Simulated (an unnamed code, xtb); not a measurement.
Isomers of C7H5P in order of energy

4 gas-phase structures of C7H5P, from a drawn sample of its isomers (lower ones may exist). Each was relaxed with GFN2-xTB:

A. `C#CC1=CC=PC=C1`, a singlet
B. `P#Cc1ccccc1`, a singlet
C. `C#CC1=CC=CC=P1`, a singlet
D. `C#CC1=CC=CP=C1`, a singlet

Make a reasoned guess at their ranking by r2SCAN-D4/def2-SVP single-point energy.

Calculated order at r2SCAN-D4/def2-SVP: B (0.000), C (1.194), A (1.198), D (1.239) eV. Less than 1 kcal/mol parts C and A; A and D, so the order within those pairs means little.

Energies above the lowest of each column, in eV; the last columns are at PBE0-D3(BJ)/def2-SVP geometries and were run for some of them only (a dash: not run or not comparable):

```tsv
structure	GFN2-xTB	HF/STO-3G	r2SCAN-D4/def2-SVP	PBE0-D3(BJ)/def2-SVP	CCSD(T)/def2-SVP + ΔMP2/def2-TZVPP
B	0.000	0.000	0.000	0.000	0.000
C	0.931	0.607	1.194	1.154	1.075
A	0.913	0.637	1.198	1.157	1.062
D	0.926	0.677	1.239	–	–
```

Every level run on B puts it lowest or level with the lowest. CCSD(T)/def2-SVP + ΔMP2/def2-TZVPP orders those it was run on as B (0.000), A (1.062), C (1.075) eV. Less than 1 kcal/mol parts A and C, so the order within that pair means little. Frequencies (GFN2-xTB) were run for A, B, C alone. The ΔMP2 step shifts differences by up to 0.154 eV, which makes them less sure. ΔMP2 is the change of the MP2 energy from the smaller to the larger basis.

Over these structures GFN2-xTB departs from r2SCAN-D4/def2-SVP by 0.108 eV on average once a common shift is removed. The r2SCAN-D4/def2-SVP energy: about 1.9 s on a shared host. (unnamed code, xtb 6.7.1.)

Hardware used for the timed runs behind this: 4 threads of Arm Neoverse V1. The machines were shared with other jobs. The unnamed code was a development build.
